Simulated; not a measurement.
Reaction (ligand exchange at the Si–C bond): `C=C[SiH2]Br` + `C=N` → `C=N[SiH2]Br` + `C=C`

Gas-phase electronic energies from the program, PBE0-D4/def2-TZVP geometries. CBS: MP2 limit from def2 TZ/QZ plus the TZ coupled-cluster correction, frozen cores. This one scheme is used for every species. For Br outer-core shells are correlated without core-valence functions, which leaves a few kJ/mol of doubt a bond. Scalar relativity is left out up to krypton. One conformer a species, not always the lowest.

```json
{"species": "`C=C[SiH2]Br`", "CCSD(T)/CBS(def2) energy (Eh)": "-2941.53535"}
{"species": "`C=N`", "CCSD(T)/CBS(def2) energy (Eh)": "-94.52360"}
{"species": "`C=N[SiH2]Br`", "CCSD(T)/CBS(def2) energy (Eh)": "-2957.59030"}
{"species": "`C=C`", "CCSD(T)/CBS(def2) energy (Eh)": "-78.48111"}
```

(1) Work out ΔE.

Largest T1 diagnostic among the species: 0.012.

## Answers

(1) ΔE = (-2957.59030) + (-78.48111) − (-2941.53535) − (-94.52360) = -0.01246 Eh = -0.34 eV.

In def2-TZVPP, CCSD(T) changes the Hartree–Fock value by +0.10 eV (the triples alone add +0.01 eV) and MP2 changes it by +0.08 eV. At CCSD(T), def2-SVP lies +0.06 eV from the extrapolated value and def2-TZVPP +0.01 eV. From BLYP to BHLYP (50 % exact exchange), in def2-TZVPP and without D4, ΔE moves by −0.03 eV.

Wall times of runs on species here (5 to 9 atoms): PBE0-D4/def2-TZVPP single point (4 runs), 0.5 to 2.2 s each; PBE0-D4/def2-TZVP vibrational analysis (4 runs), 11 to 88 s each. They ran on 2 to 4 threads of various AMD EPYC, Arm Neoverse and Intel Xeon processors (where recorded). Some hosts were shared, and the program was a development build.
